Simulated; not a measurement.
Cost and result for the atomization energy of CH3BBrN (`BrB1CN1`) (7 atoms, 7 bonds).

```tsv
atom	x (Å)	y (Å)	z (Å)
Br1	1.422	-1.248	-1.965
B2	0.405	-0.409	-0.621
C3	0.196	0.562	0.568
N4	-0.809	-0.323	-0.063
H5	0.064	1.631	0.413
H6	0.505	0.299	1.579
H7	-1.782	-0.511	0.088
```

The species carries charge 0 and has multiplicity 1. Correlated methods include outer-core shells of Br, which these sets cover unevenly. Scalar relativity is left out up to krypton. All single points use the PBE0-D4/def2-TZVP geometry. Program: an electronic-structure code. All runs use 2 threads of an Arm Neoverse V2 on a shared host. Times are those of one run each, without the atoms' runs, and a repeat can differ threefold. Electronic energies, without spin–orbit coupling; frozen cores. CCSD(T)/CBS adds CCSD(T) − MP2 in def2-TZVPP to the MP2 limit, and its time is that of the two runs behind it. T1 = 0.010. With those shells the extrapolation isn't a true limit. B3LYP takes the VWN-RPA correlation (the form of Gaussian; ORCA's B3LYP/G). HSE06 is the plane-wave form, built on full-range PBE exchange.

CCSD(T)/CBS is a level of theory with its own doubt, some kJ/mol a heavy atom from the limit and from the frozen cores, so smaller differences don't rank the functionals.

```json
{"level": "PBE0-D4/def2-TZVPP", "functions": "183", "wall time": "2.7 s"}
{"level": "BHLYP-D4/def2-TZVPP", "functions": "183", "wall time": "2.9 s"}
{"level": "HSE06-D4/def2-TZVPP", "functions": "183", "wall time": "3 s"}
{"level": "CAM-B3LYP-D4/def2-TZVPP", "functions": "183", "wall time": "3.3 s"}
{"level": "B3LYP-D4/def2-TZVPP (with forces)", "functions": "183", "wall time": "3.5 s"}
{"level": "CCSD(T)/def2-SVP", "functions": "89", "wall time": "4.1 s"}
{"level": "r2SCAN-D4/def2-TZVPP (with forces)", "functions": "183", "wall time": "4.7 s"}
{"level": "B2PLYP/def2-TZVPP", "functions": "183", "wall time": "4.8 s"}
{"level": "PBE-QIDH/def2-TZVPP", "functions": "183", "wall time": "4.8 s"}
{"level": "ωB97M-V/def2-TZVPP (with forces)", "functions": "183", "wall time": "11 s"}
{"level": "MP2/def2-QZVPP", "functions": "350", "wall time": "16 s"}
{"level": "CCSD(T)/def2-TZVPP", "functions": "183", "wall time": "71 s"}
{"level": "CCSD(T)/CBS(def2)", "functions": "–", "wall time": "87 s"}
```

What atomization energy does each give, and how far from CCSD(T)/CBS? (Estimate.)

Computed: 
```csv
level,atomization (kcal/mol),difference from CCSD(T)/CBS,per bond
PBE0-D4/def2-TZVPP,630.7,11.9,1.7
BHLYP-D4/def2-TZVPP,600.0,-18.8,-2.7
HSE06-D4/def2-TZVPP,631.3,12.5,1.8
CAM-B3LYP-D4/def2-TZVPP,624.6,5.8,0.8
B3LYP-D4/def2-TZVPP (with forces),622.7,3.9,0.6
CCSD(T)/def2-SVP,587.4,-31.4,-4.5
r2SCAN-D4/def2-TZVPP (with forces),625.9,7.1,1.0
B2PLYP/def2-TZVPP,616.1,-2.7,-0.4
PBE-QIDH/def2-TZVPP,621.9,3.1,0.4
ωB97M-V/def2-TZVPP (with forces),624.5,5.7,0.8
MP2/def2-QZVPP,629.6,10.8,1.5
CCSD(T)/def2-TZVPP,600.1,-18.7,-2.7
CCSD(T)/CBS(def2),618.8,0.0,0.0
```

In def2-TZVPP, CCSD(T) changes the Hartree–Fock value by +165.3 kcal/mol (the triples alone add +12.2 kcal/mol) and MP2 changes it by +183.9 kcal/mol; breaking electron pairs costs correlation energy, which Hartree–Fock lacks. From BLYP to BHLYP (50 % exact exchange), in def2-TZVPP and without D4, the atomization energy moves by −21.2 kcal/mol: exact exchange takes away binding that semilocal exchange gives to molecules. Leaving LDA and LC-ωPBE aside and taking each functional with its dispersion term where it has one, the values, not all of them listed here, spread over 45.9 kcal/mol, from BHLYP-D4 to PBE-D4. LDA lies +84.5 kcal/mol from PBE without D4, its usual overbinding.
